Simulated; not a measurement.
Input (RPA@PBE/def2-TZVPP):

Input:
```yaml
crystal:
  periodic: [false, false, false]
  atoms:
    - {symbol: I, position_ang: [-0.00000000, -0.00000000, -0.03033808]}
    - {symbol: H, position_ang: [0.00000000, 0.00000000, 1.60791815]}
basis:
  gaussian:
    orbitals: def2-TZVPP
hamiltonian:
  xc: pbe
total_charge: 1
magnetization: {spin_polarized: true, initial_magnetization: 1}
correlation: {method: rpa, electrons: outside_noble_gas}
```

End of the output:

```
WARN dft: RAYON_NUM_THREADS=1 ignored (pool sized by the plan → 1); use --threads N
Functional definition: PBE
integrals: 0.02 GiB planned
553 factors; integrals over basis functions are off by at most 5.5e-4 eV
mean field: 0.14 GiB planned
mean field evaluation 1: about -8105.7467 eV, gradient 1.2e1 eV
mean field evaluation 2: about -8105.7423 eV, gradient 1.2e1 eV
mean field evaluation 4: about -8106.3503 eV, gradient 3.6e0 eV
mean field evaluation 8: about -8106.4131 eV, gradient 2.4e-2 eV
mean field evaluation 16: about -8106.4129 eV, gradient 4.4e-6 eV
mean field evaluation 32: about -8106.4129 eV, gradient 3.5e-6 eV
mean field -8106.41289049 eV, -297.9051790014 hartree, gradient 3.5e-6 eV, S^2 0.752716; 4 other end points of the search recorded, 0 dependent functions left out
9 core orbitals not correlated
reference -8078.45898844 eV, -296.8778920489 hartree; 4, 3 occupied and 51, 52 virtual orbitals, 553 factors
Total energy: -8084.92388708 eV, -297.1154726919 hartree
```
